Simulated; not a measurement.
Results at the PBE0-D4/def2-TZVP geometry: size of the dipole moment (B3LYP/def2-TZVPP) 2.83 D; LUMO energy (PBE/def2-TZVPP) -0.94 eV; HOMO energy (B3LYP/def2-TZVPP) -7.54 eV.

Each molecule was computed in one conformer, which needn't be the lowest.

(1) Which molecule gave them?
A. `O=C=NC[SiH3]`
B. `C[SiH]1C[SiH2]C1`
C. `NC1=C[SiH2]O1`
D. `N=C=C(O)[SiH3]`

## Answers

(1) A. The others give `N=C=C(O)[SiH3]`: 2.40, -1.97, -6.32; `C[SiH]1C[SiH2]C1`: 1.10, -0.42, -7.29; `NC1=C[SiH2]O1`: 2.04, -0.82, -5.87.

B3LYP here is the variant with VWN-RPA as its local correlation; programs differ in this.

Wall-clock times of runs on species here: PBE0-D4/def2-TZVP vibrational analysis (3 runs), 78 s to 2.3 min each. They ran on 4 threads of various AMD EPYC, Arm Neoverse and Intel Xeon processors. Shared hosts; development build.
